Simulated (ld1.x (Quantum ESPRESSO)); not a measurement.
**Transferability test, RRKJ potential for Cm (Z = 96)**

- Element: Cm
- Generator: ld1.x (Quantum ESPRESSO) 7.5
- Type: norm-conserving RRKJ (Kleinman–Bylander form)
- Functional: PBE
- Relativity: scalar-relativistic
- Frozen core: [Xe] 4f14 5d10
- Valence charge: 18
- Reference configuration: 5f7 6s2 6p6 6d1 7s2 7p0
- Partial waves: 6p (bound): rc 2.90 bohr; 6d (bound): rc 3.35 bohr; 5f (bound): rc 1.30 bohr; 6s (bound): rc 1.30 bohr
- Local potential: the s channel
- Core correction: none
- rho0: 0.001

Occupied shells without a wave of their own: 7s. They enter only through the test configuration that unscreens the potential.

Energies are relative to the spin-unpolarised reference configuration 5f7 6s2 6p6 6d1 7s2 7p0; without spin polarisation the order of configurations can differ from experiment.

| valence configuration | charge | ΔE all-electron (eV) | error AE − PS (meV) |
| --- | --- | --- | --- |
| 5f7 6s2 6p6 6d1 7s0 7p0 | +2 | 19.973 | -261 |
| 5f7 6s2 6p6 6d0 7s0 7p0 | +3 | 38.710 | -340 |
| 5f7 6s2 6p6 6d1 7s0 7p1 | +1 | 11.617 | -104 |
| 5f6 6s2 6p6 6d0 7s0 7p0 | +4 | 77.059 | -266 |
| 5f7 6s2 6p6 6d0 7s2 7p1 | 0 | 1.350 | +76 |

Q: What are ΔE and the potential's error for 5f6 6s2 6p6 6d2 7s2 7p0?

A: ΔE = 6.299 eV all-electron; the error (AE − PS) is +42 meV.

Q: What are ΔE and the potential's error for 5f7 6s2 6p6 6d1 7s1 7p0?

A: ΔE = 7.141 eV all-electron; the error (AE − PS) is -102 meV.

Levels in the configuration 5f7 6s2 6p6 6d0 7s0 7p0:

| level | all-electron (eV) | pseudo (eV) |
| --- | --- | --- |
| 5f | -30.702 | -30.757 |
| 6s | -80.102 | -80.192 |
| 6p | -49.654 | -49.732 |

The 7s level has no wave, so the channel is fitted at the deeper level alone: the likely source of the large errors.

Cost: the run behind this needed 2.8 s (wall time) on one thread (processor not recorded).
